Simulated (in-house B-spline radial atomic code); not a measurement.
**The dubnium ion Db⁵⁺: [Xe] 4f14 5d10 5f14 6s1 6p6 6d1 (with a hole in an inner shell)**

Computed with a radial B-spline atomic code at the basis-set limit: Dirac-Hartree-Fock, average of configuration, Fermi nucleus of rms radius 5.95995 fm.

Z_r = [3n² - l(l+1)]/(2<r>); Z_e = n√(-2ε); the last column is Slater's effective charge. Values are occupation-weighted means over j. An effective charge above Z reflects the relativistic contraction of the inner shells.

```tsv
shell	electrons	ε (eV)	<r> (bohr)	Z_r	Z_e	Slater
1s	2	-162100	0.01106	135.63	109.15	104.70
2s	2	-32203	0.04546	131.99	97.30	100.85
2p	6	-26145	0.04407	113.45	87.67	100.85
3s	2	-8604.6	0.1194	113.06	75.44	93.75
3p	6	-6925.5	0.1256	99.53	67.68	93.75
3d	10	-5405.5	0.1174	89.43	59.80	83.85
4s	2	-2454.2	0.2569	93.41	53.72	77.25
4p	6	-1893.4	0.2796	82.27	47.19	77.25
4d	10	-1326.3	0.2921	71.90	39.49	65.85
4f	14	-823.92	0.2804	64.19	31.13	54.45
5s	2	-652	0.5205	72.04	34.61	47.35
5p	6	-465.49	0.586	62.28	29.25	47.35
5d	10	-266.08	0.6782	50.87	22.11	33.85
6s	1	-155.78	1.11	48.65	20.30	15.70
6p	6	-101.74	1.346	39.37	16.41	15.70
5f	14	-92.044	0.8738	36.05	13.00	22.45
6d	1	-56.769	1.845	27.64	12.26	6.00
```

The least bound orbital is 6d5/2 at -56.07 eV, and it is also the most diffuse (<r> = 1.875 bohr). The part-filled 6s shell lies below the filled 5f shell in orbital energy.

Spin-orbit splittings of the orbital energies (j = l + 1/2 above j = l - 1/2 when positive): 2p 7578 eV, 3p 1819 eV, 3d 332.8 eV, 4p 509.9 eV, 4d 88.04 eV, 4f 24.84 eV, 5p 136.4 eV, 5d 20.49 eV, 6p 26.37 eV, 5f 3.608 eV, 6d 1.735 eV.

For the 1s electron the small component carries 17.5 % of the norm, the zero-frequency Breit interaction raises the level by 822.6 eV, self-energy by 616.3 eV, and vacuum polarisation lowers it by 191 eV.

Cost: the run behind this took 1.5 s on one thread (processor not recorded).
